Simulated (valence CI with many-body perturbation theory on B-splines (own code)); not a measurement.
Energy levels of Lr³⁰⁺

Method: relativistic CI+MBPT: five valence electrons over a frozen Dirac-Fock core [Xe] 4f14, a basis of 7 s, 7 p, 8 d, 6 f, 4 g, 1 h functions for each j, with the one-electron correlation potential Σ1, the two-electron term Σ2, the three-electron term Σ3, Breit, model QED; selected CI, second order for the rest (own B-spline code, finite nucleus).

The last digits are not significant, and no measured levels were compared; by estimate large intervals hold to a few tenths of a per cent, small ones and those within an open d or f shell to about a per cent. Only levels of the ground parity were solved; by the run's estimate the other parity begins above the list, which can be wrong where configurations are misplaced.

Levels 1 to 37 of 37, with energies above the lowest level, (5d3/2^4 5d5/2) J=5/2. "Leading %" is the weight of the configuration and term that name the level; weights of strongly mixed levels are sums over their largest components and can fall short. In the jj column 3d3/2^4 stands for four electrons in 3d with j = 3/2. Lifetimes count E1, E2, E3, M1 and M2 decay at the calculated energies, and are blank where another channel may lead or the interval is too uncertain; long ones can be off by a factor of two.

```
No.  Configuration  Term     J  E (cm⁻¹)  Leading %  Lifetime      g  Second component               Leading jj
  1            5d5    2D   5/2         0         26            1.270       24 % 5d5 4P     5d3/2^4 5d5/2 (98 %)
  2            5d5    6S   5/2    152710         34   8.74 μs  1.341       22 % 5d5 2F   5d3/2^3 5d5/2^2 (96 %)
  3            5d5    4G   7/2    178650         31   18.1 μs  1.174       24 % 5d5 2F   5d3/2^3 5d5/2^2 (99 %)
  4            5d5    4D   3/2    181930         39   8.46 μs  1.147       27 % 5d5 4P   5d3/2^3 5d5/2^2 (99 %)
  5            5d5    2H  11/2    185130         45            1.103       31 % 5d5 4G   5d3/2^3 5d5/2^2 (99 %)
  6            5d5    2G   9/2    194500         34   6.13 ms  1.138       25 % 5d5 4G   5d3/2^3 5d5/2^2 (98 %)
  7            5d5    2D   5/2    201640         36    321 μs  1.129       24 % 5d5 4D   5d3/2^3 5d5/2^2 (97 %)
  8            5d5    4P   1/2    209180         37   1.34 ms  1.754       33 % 5d5 2S   5d3/2^3 5d5/2^2 (95 %)
  9            5d5    2F   7/2    211070         40    446 μs  1.067       36 % 5d5 2G   5d3/2^3 5d5/2^2 (98 %)
 10            5d5    2D   3/2    248610         63   89.3 μs  0.802       19 % 5d5 4F   5d3/2^3 5d5/2^2 (94 %)
 11            5d5    6S   5/2    329290         36   4.26 μs  1.331       26 % 5d5 2D   5d3/2^2 5d5/2^3 (95 %)
 12            5d5    4D   7/2    348880         52   7.51 μs  1.216       42 % 5d5 4G   5d3/2^2 5d5/2^3 (99 %)
 13            5d5    4G  11/2    353200         50   11.2 μs  1.097       49 % 5d5 2I   5d3/2^2 5d5/2^3 (99 %)
 14            5d5    4G   9/2    355980         63   11.2 μs  1.148       35 % 5d5 2G   5d3/2^2 5d5/2^3 (98 %)
 15            5d5    4D   1/2    362720         78   6.02 μs  0.449       18 % 5d5 2S   5d3/2^2 5d5/2^3 (98 %)
 16            5d5    2I  13/2    367180        100   54.7 μs  1.074                    5d3/2^2 5d5/2^3 (100 %)
 17            5d5    4P   3/2    368500         53   4.39 μs  1.169       35 % 5d5 4F   5d3/2^2 5d5/2^3 (98 %)
 18            5d5    2F   5/2    370060         42   7.87 μs  1.020       32 % 5d5 4D   5d3/2^2 5d5/2^3 (98 %)
 19            5d5    2H   9/2    384630         52   6.70 μs  1.110       48 % 5d5 4F   5d3/2^2 5d5/2^3 (99 %)
 20            5d5    2G   7/2    388250         61   21.9 μs  0.990       35 % 5d5 2F   5d3/2^2 5d5/2^3 (99 %)
 21            5d5    4F   5/2    390680         65   6.38 μs  1.056       26 % 5d5 2D   5d3/2^2 5d5/2^3 (98 %)
 22            5d5    2D   3/2    391650         83   16.0 μs  0.867       15 % 5d5 4D   5d3/2^2 5d5/2^3 (94 %)
 23            5d5    4P   1/2    404370         47   8.71 μs  1.755       42 % 5d5 2P   5d3/2^2 5d5/2^3 (91 %)
 24            5d5    2G   7/2    407170         48   12.4 μs  1.036       32 % 5d5 2F   5d3/2^2 5d5/2^3 (98 %)
 25            5d5    2G   9/2    425200         80   22.6 μs  1.106       11 % 5d5 2H   5d3/2^2 5d5/2^3 (98 %)
 26            5d5    2P   3/2    453520         74   21.0 μs  1.187       23 % 5d5 2D   5d3/2^2 5d5/2^3 (98 %)
 27            5d5    2D   5/2    463800         80   12.5 μs  1.186        9 % 5d5 2F   5d3/2^2 5d5/2^3 (96 %)
 28            5d5    4P   5/2    530460         34   2.77 μs  1.251       26 % 5d5 2F     5d3/2 5d5/2^4 (97 %)
 29            5d5    2F   7/2    550960         29   4.04 μs  1.189       27 % 5d5 4F     5d3/2 5d5/2^4 (99 %)
 30            5d5    4D   3/2    555920         31   3.26 μs  1.014       29 % 5d5 2D     5d3/2 5d5/2^4 (98 %)
 31            5d5    2H  11/2    557820         54   5.13 μs  1.078       26 % 5d5 2I     5d3/2 5d5/2^4 (99 %)
 32            5d5    2G   9/2    569850         50   5.68 μs  1.120       19 % 5d5 4F     5d3/2 5d5/2^4 (98 %)
 33            5d5    2D   5/2    579060         58   5.11 μs  1.114       23 % 5d5 2F     5d3/2 5d5/2^4 (96 %)
 34            5d5    2G   7/2    585580         50   5.62 μs  1.022       36 % 5d5 2F     5d3/2 5d5/2^4 (98 %)
 35            5d5    2P   1/2    597780         44   5.52 μs  1.367       38 % 5d5 2S     5d3/2 5d5/2^4 (95 %)
 36            5d5    2D   3/2    634390         74   4.33 μs  0.859       15 % 5d5 2P     5d3/2 5d5/2^4 (96 %)
 37            5d5    2D   5/2    749580         37   2.39 μs  1.163       24 % 5d5 2F           5d5/2^5 (97 %)
```

The ionisation energy to 5d4 3P_0 of the next ion comes out as 924.17 eV (NIST: 922 ± 4 eV (theoretical)). All 37 levels together are meant to be complete up to 779660 cm⁻¹.

Run time: the run behind this took 4.9 min of wall time on one thread of Arm Neoverse V2. The host was shared with other jobs.
